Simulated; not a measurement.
All-electron atom: Gd3+ in [Xe] 4f7. All-electron calculation, non-relativistic Kohn-Sham, B86b exchange with PBE correlation, spin-unpolarised, spherical densities, point nucleus; relativity is left out, which matters for an element this heavy. Program: a radial shooting solver on a logarithmic mesh with Libxc functionals.

Unscreened Slater integrals over Kohn-Sham orbitals (cm^-1). Empty in this configuration: 5d.

integral,value
"F0(4f,4f)",249600
"F2(4f,4f)",118300
"F4(4f,4f)",74144
"F6(4f,4f)",53319
"F0(4f,5p)",152550
"F2(4f,5p)",51044
"G2(4f,5p)",25024
"G4(4f,5p)",19649
"F0(4f,5s)",165650
"G3(4f,5s)",27234
"F0(4f,4d)",275730
"F2(4f,4d)",132330
"F4(4f,4d)",84473
"G1(4f,4d)",155250
"G3(4f,4d)",97716
"G5(4f,4d)",69151
"F0(4f,5d)",118190
"F2(4f,5d)",30305
"F4(4f,5d)",14904
"G1(4f,5d)",13896
"G3(4f,5d)",11469
"G5(4f,5d)",8788.1
"F0(5p,5p)",126360
"F2(5p,5p)",68491
"F0(5p,5s)",132620
"G1(5p,5s)",91283
"F0(5p,4d)",158380
"F2(5p,4d)",43137
"G1(5p,4d)",11556
"G3(5p,4d)",11377
"F0(5p,5d)",105640
"F2(5p,5d)",52755
"G1(5p,5d)",63342
"G3(5p,5d)",39262
"F0(5s,5s)",140160
"F0(5s,4d)",173050
"G2(5s,4d)",15486
"F0(5s,5d)",108890
"G2(5s,5d)",43886
"F0(4d,4d)",310710
"F2(4d,4d)",158290
"F4(4d,4d)",105980
"F0(4d,5d)",121000
"F2(4d,5d)",23658
"F4(4d,5d)",9801.4
"G0(4d,5d)",5051.8
"G2(4d,5d)",6053.1
"G4(4d,5d)",4992.5
"F0(5d,5d)",93254
"F2(5d,5d)",49295
"F4(5d,5d)",32789

Derived for the open shells (J is the average intra-shell exchange parameter used in DFT+U). 4f: F4/F2 = 0.627, F6/F2 = 0.451, J = (286 F2 + 195 F4 + 250 F6)/6435 = 9576 cm^-1.

Time and hardware: the run behind this took 0.17 s on one thread (processor not recorded).
